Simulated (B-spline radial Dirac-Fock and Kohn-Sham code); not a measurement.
# Core-hole lifetimes of Cl⁻

System: the Cl⁻ ion, [Ne] 3s2 3p6, inside a Watson sphere of charge +1 and radius 2.172 Å (a model of the Madelung potential; inside it an electron's potential energy is lowered by 6.6 eV).

The run's input, task.json:

```json
{"items": [{
  "Z": 17,
  "q": -1,
  "cfg": [[1, 0, 2], [2, 0, 2], [2, 1, 6], [3, 0, 2], [3, 1, 6]],
  "A": 35,
  "rrms": 3.3654,
  "watson": [1, 2.172],
  "do": ["binding", "quiet", "decay"],
  "holes": ["K", "L1", "L2", "L3", "M1", "M2", "M3"]
}]}
```

Launch: `python xray_run.py task.json out`

These are calculated numbers from an atomic code on a B-spline grid; the model is a relativistic independent-particle model: LDA orbitals of the hole state, radiative multipoles to third order, Auger rates from the Coulomb interaction with a continuum orbital, Dirac-Fock energies.

Partial widths are in eV. Coster-Kronig decay leaves a hole in the same principal shell; its rates are the weakest part of the model, often 1.5 to 2.5 times too large and more for N holes. Holes without an open Auger channel, or with an unreliable SCF state, are not listed.

| hole | radiative | Auger | Coster-Kronig | total | fluorescence yield | lifetime (fs) |
| --- | --- | --- | --- | --- | --- | --- |
| K | 0.0585 | 0.539 | 0 | 0.598 | 0.0978 | 1.10 |
| L1 | 0.000212 | 0.103 | 2.32 | 2.42 | 8.73e-05 | 0.271 |
| L2 | 1.54e-05 | 0.128 | 0 | 0.128 | ? | ? |
| L3 | 1.57e-05 | 0.128 | 0 | 0.128 | 0.000122 | 5.13 |

Q: What are the fluorescence yield and the lifetime of the L2 hole?

A: The yield is the radiative width over the total, 0.000121, and the lifetime is ħ/Γ = 5.15 fs.
